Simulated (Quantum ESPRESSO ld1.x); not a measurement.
The run below uses ld1.x (Quantum ESPRESSO 7.5).

```
 &input
    atom='No',
    iswitch=1,
    rel=1,
    lsd=1,
    dft='PZ',
    config='[Kr] 4d4 5s0 5p0',
    verbosity='high',
    prefix='ld1',
    max_out_wfc=37,
    file_charge='ld1.rho',
 /
```

Command: `OMP_NUM_THREADS=1 ld1.x < ld1.in > ld1.out`

Standard output:

```
     Program LD1 v.7.5 starts

     --------------------------- All-electron run ----------------------------

     scalar relativistic calculation

     atomic number is102.00
     dft =PZ   lsd =1 sic =0 latt =0  beta=0.20 tr2=1.0E-14
     Exchange-correlation= PZ
                           (   1   1   0   0   0   0   0)
     mesh =2155 r(mesh) = 100.18587 a.u. xmin = -8.00 dx = 0.00800
     1 Ry =  13.60569312 eV, c = 137.03599908

     n l     nl                  e(Ry)          e(Ha)          e(eV)
     1 0     1S 1( 1.00)  -11320.748000618   -5660.374000309-154026.6232192
     2 0     2S 1( 1.00)   -2421.689025542   -1210.844512771 -32948.7577209
     2 1     2P 1( 3.00)   -1977.323152249    -988.661576124 -26902.8520145
     3 0     3S 1( 1.00)    -820.688771603    -410.344385801 -11166.0395759
     3 1     3P 1( 3.00)    -699.140323379    -349.570161689  -9512.2886898
     4 0     4S 1( 1.00)    -382.891014832    -191.445507416  -5209.4976474
     4 1     4P 1( 3.00)    -338.731929621    -169.365964810  -4608.6826854
     3 2     3D 1( 5.00)    -614.148133845    -307.074066922  -8355.9110411
     4 2     4D 1( 4.00)    -304.996956622    -152.498478311  -4149.6949952
     5 0     5S 1( 0.00)    -219.810567816    -109.905283908  -2990.6751309
     5 1     5P 1( 0.00)    -199.674809820     -99.837404910  -2716.7141868
     1 0     1S 2( 1.00)  -11320.724715355   -5660.362357678-154026.3064070
     2 0     2S 2( 1.00)   -2421.194553411   -1210.597276706 -32942.0300848
     2 1     2P 2( 3.00)   -1976.869339666    -988.434669833 -26896.6775798
     3 0     3S 2( 1.00)    -820.341098170    -410.170549085 -11161.3092379
     3 1     3P 2( 3.00)    -698.762166434    -349.381083217  -9507.1436025
     4 0     4S 2( 1.00)    -381.717320563    -190.858660282  -5193.5287233
     4 1     4P 2( 3.00)    -337.578062360    -168.789031180  -4592.9835215
     3 2     3D 2( 5.00)    -613.670239903    -306.835119952  -8349.4089628
     4 2     4D 2( 0.00)    -303.834714099    -151.917357049  -4133.8818801
     5 0     5S 2( 0.00)    -219.198033214    -109.599016607  -2982.3411731
     5 1     5P 2( 0.00)    -199.132638755     -99.566319378  -2709.3375737

     final scf error:  1.6E-15 reached in  25 iterations

     Etot =  -66836.292022 Ry,  -33418.146011 Ha, -909354.078733 eV
     Total magnetization:    4.00 Bohr mag.

     Ekin =   84630.319440 Ry,   42315.159720 Ha, 1151454.155195 eV
     Encl = -162430.223516 Ry,  -81215.111758 Ha,-2209975.775055 eV
     Eh   =   11767.057744 Ry,    5883.528872 Ha,  160098.976626 eV
     Exc  =    -803.445690 Ry,    -401.722845 Ha,  -10931.435498 eV

     normalization and overlap integrals

     s(1S/1S) =  1.000000  <r> =   0.0116  <r2> =    0.0002  r(max) =   0.0066
     s(1S/2S) = -0.070937
     s(1S/3S) = -0.030962
     s(1S/4S) = -0.017265
     s(1S/5S) = -0.011243
     s(2S/2S) =  1.000000  <r> =   0.0486  <r2> =    0.0028  r(max) =   0.0407
     s(2S/3S) = -0.020896
     s(2S/4S) = -0.011023
     s(2S/5S) = -0.007050
     s(2P/2P) =  1.000000  <r> =   0.0469  <r2> =    0.0027  r(max) =   0.0361
     s(2P/3P) = -0.015168
     s(2P/4P) = -0.007843
     s(2P/5P) = -0.005031
     s(3S/3S) =  1.000000  <r> =   0.1246  <r2> =    0.0178  r(max) =   0.1161
     s(3S/4S) = -0.008360
     s(3S/5S) = -0.005034
     s(3P/3P) =  1.000000  <r> =   0.1309  <r2> =    0.0199  r(max) =   0.1209
     s(3P/4P) = -0.006872
     s(3P/5P) = -0.004126
     s(4S/4S) =  1.000000  <r> =   0.2508  <r2> =    0.0709  r(max) =   0.2464
     s(4S/5S) = -0.004124
     s(4P/4P) =  1.000000  <r> =   0.2676  <r2> =    0.0812  r(max) =   0.2647
     s(4P/5P) = -0.003580
     s(3D/3D) =  1.000000  <r> =   0.1194  <r2> =    0.0166  r(max) =   0.0990
     s(3D/4D) = -0.005154
     s(4D/4D) =  1.000000  <r> =   0.2659  <r2> =    0.0809  r(max) =   0.2605
     s(5S/5S) =  1.000000  <r> =   0.4282  <r2> =    0.2051  r(max) =   0.4418
     s(5P/5P) =  1.000000  <r> =   0.4555  <r2> =    0.2331  r(max) =   0.4710
     s(1S/1S) =  1.000000  <r> =   0.0116  <r2> =    0.0002  r(max) =   0.0066
     s(1S/2S) = -0.070943
     s(1S/3S) = -0.030963
     s(1S/4S) = -0.017265
     s(1S/5S) = -0.011216
     s(2S/2S) =  1.000000  <r> =   0.0486  <r2> =    0.0028  r(max) =   0.0407
     s(2S/3S) = -0.020899
     s(2S/4S) = -0.011024
     s(2S/5S) = -0.007034
     s(2P/2P) =  1.000000  <r> =   0.0469  <r2> =    0.0027  r(max) =   0.0361
     s(2P/3P) = -0.015173
     s(2P/4P) = -0.007837
     s(2P/5P) = -0.005019
     s(3S/3S) =  1.000000  <r> =   0.1246  <r2> =    0.0178  r(max) =   0.1161
     s(3S/4S) = -0.008361
     s(3S/5S) = -0.005024
     s(3P/3P) =  1.000000  <r> =   0.1309  <r2> =    0.0199  r(max) =   0.1209
     s(3P/4P) = -0.006869
     s(3P/5P) = -0.004119
     s(4S/4S) =  1.000000  <r> =   0.2508  <r2> =    0.0709  r(max) =   0.2464
     s(4S/5S) = -0.004116
     s(4P/4P) =  1.000000  <r> =   0.2677  <r2> =    0.0812  r(max) =   0.2647
     s(4P/5P) = -0.003570
     s(3D/3D) =  1.000000  <r> =   0.1193  <r2> =    0.0166  r(max) =   0.0998
     s(3D/4D) = -0.005151
     s(4D/4D) =  1.000000  <r> =   0.2660  <r2> =    0.0810  r(max) =   0.2605
     s(5S/5S) =  1.000000  <r> =   0.4290  <r2> =    0.2059  r(max) =   0.4418
     s(5P/5P) =  1.000000  <r> =   0.4564  <r2> =    0.2340  r(max) =   0.4747

     ------------------------ End of All-electron run ------------------------
```

Run on one thread of a shared host, so times are rough (Intel(R) Xeon(R) Processor @ 2.60GHz): 0.87 s of CPU time, 0.92 s wall, 25 iterations on 2155 mesh points.
